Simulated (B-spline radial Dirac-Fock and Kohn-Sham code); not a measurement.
Scattering functions of Rn⁶⁰⁺

System: Rn⁶⁰⁺ in the configuration 1s2 2s2 2p6 3s2 3p6 3d8.

The run's input, task.json:

```json
{"items": [{
  "Z": 86,
  "q": 60,
  "cfg": [[1, 0, 2], [2, 0, 2], [2, 1, 6], [3, 0, 2], [3, 1, 6], [3, 2, 8]],
  "A": 222,
  "rrms": 5.6915,
  "do": ["scatter"],
  "s": [0.0, 0.05, 0.1, 0.15, 0.2, 0.25, 0.3, 0.35, 0.4, 0.45, 0.5, 0.6, 0.7, 0.8, 0.9, 1.0, 1.1, 1.2, 1.4, 1.6, 1.8, 2.0, 2.5, 3.0, 3.5, 4.0, 5.0, 6.0],
  "pz": [0, 0.1, 0.14, 0.19, 0.27, 0.38, 0.53, 0.74, 1.0, 1.4, 2.0, 2.8, 3.9, 5.4, 7.5, 11.0, 15.0, 20.0, 29.0, 40.0, 56.0],
  "hv_scatter": [1000, 5000, 10000, 17479.3, 20000, 200000, 500000, 1000000]
}]}
```

Command: `python xray_run.py task.json out`

The computed values come from a radial finite-basis atomic code: Dirac-Fock densities. f₀ is the Fourier transform of the spherical electron density, S the Waller-Hartree incoherent function, and s = sin θ/λ. The electron scattering factor follows from the Mott-Bethe formula f_e = 0.023934 Å⁻¹·(Z − f₀)/s².

| s (Å⁻¹) | f₀ | S | f_e (Å) |
| --- | --- | --- | --- |
| 0 | 26.000 | 0.000 | – |
| 0.05 | 25.992 | 0.007 | 574.497 |
| 0.1 | 25.966 | 0.029 | 143.685 |
| 0.15 | 25.924 | 0.066 | 63.905 |
| 0.2 | 25.866 | 0.117 | 35.981 |
| 0.25 | 25.790 | 0.182 | 23.057 |
| 0.3 | 25.699 | 0.261 | 16.036 |
| 0.35 | 25.591 | 0.354 | 11.803 |
| 0.4 | 25.468 | 0.460 | 9.055 |
| 0.45 | 25.329 | 0.580 | 7.171 |
| 0.5 | 25.175 | 0.712 | 5.823 |
| 0.6 | 24.823 | 1.013 | 4.067 |
| 0.7 | 24.416 | 1.358 | 3.008 |
| 0.8 | 23.958 | 1.745 | 2.320 |
| 0.9 | 23.453 | 2.168 | 1.848 |
| 1 | 22.907 | 2.623 | 1.510 |
| 1.1 | 22.323 | 3.104 | 1.260 |
| 1.2 | 21.708 | 3.607 | 1.069 |
| 1.4 | 20.405 | 4.659 | 0.801 |
| 1.6 | 19.040 | 5.744 | 0.626 |
| 1.8 | 17.653 | 6.832 | 0.505 |
| 2 | 16.280 | 7.897 | 0.417 |
| 2.5 | 13.100 | 10.362 | 0.279 |
| 3 | 10.498 | 12.463 | 0.201 |
| 3.5 | 8.557 | 14.210 | 0.151 |
| 4 | 7.201 | 15.662 | 0.118 |
| 5 | 5.649 | 17.927 | 0.077 |
| 6 | 4.799 | 19.613 | 0.054 |

f₀ starts at the number of electrons, 26, and has fallen to half at s ≈ 2.52 Å⁻¹. The sum of ⟨r²⟩ over the electrons is 0.4578 bohr². For an ion f_e diverges as s goes to zero, because of the net charge.
